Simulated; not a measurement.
Reaction: SiH3F (SMILES F[SiH3]) → SiH2F (SMILES [SiH2]F, doublet) + H (doublet) (the H-Si bond breaks)
Each species at its own B3LYP-D3(BJ)/def2-TZVP minimum.

Quantity: bond dissociation energy (enthalpy at 298 K, B3LYP-D3(BJ) rigid-rotor harmonic-oscillator terms), in kcal/mol. Open shells are spin-unrestricted; no spin-orbit coupling. CBS(X,Y): correlation extrapolated as X^-3, Hartree-Fock from the larger set (Q,5: extrapolated as (X+1)exp(-9√X)). A bracket is a step between two methods taken in the basis named. The functionals are non-relativistic, so their misses hold any scalar relativity. Double hybrids freeze cores in their MP2 part. '+ core + X2C': CCSD(T) terms for core correlation (cc-pwCVTZ, 1s frozen past Ne) and scalar relativity (cc-pVTZ-DK). For partners of very few electrons the exact lower level stands in for a higher one.

CCSD(T)/CBS(cc-pV(Q+d)Z,cc-pV(5+d)Z) + [CCSDT(Q) - CCSD(T)]/cc-pV(T+d)Z + [CCSDTQ - CCSDT(Q)]/cc-pV(D+d)Z + core + X2C gives 94.4 kcal/mol.

Task: What does PBE/def2-TZVPD give here, and how do the other levels compare?

Result: PBE gives 87.2 kcal/mol, 7.2 kcal/mol below it. Differences of the others: r2SCAN/def2-TZVPD -5.3; B3LYP/def2-TZVPD -2.5; wB97M-V/def2-TZVPD -0.2; B2PLYP/def2-TZVPD -2.7; CCSD(T)/CBS(cc-pV(Q+d)Z,cc-pV(5+d)Z) + core + X2C 0.1 kcal/mol. Nearer than PBE: r2SCAN/def2-TZVPD, B3LYP/def2-TZVPD, wB97M-V/def2-TZVPD, B2PLYP/def2-TZVPD, CCSD(T)/CBS(cc-pV(Q+d)Z,cc-pV(5+d)Z) + core + X2C.
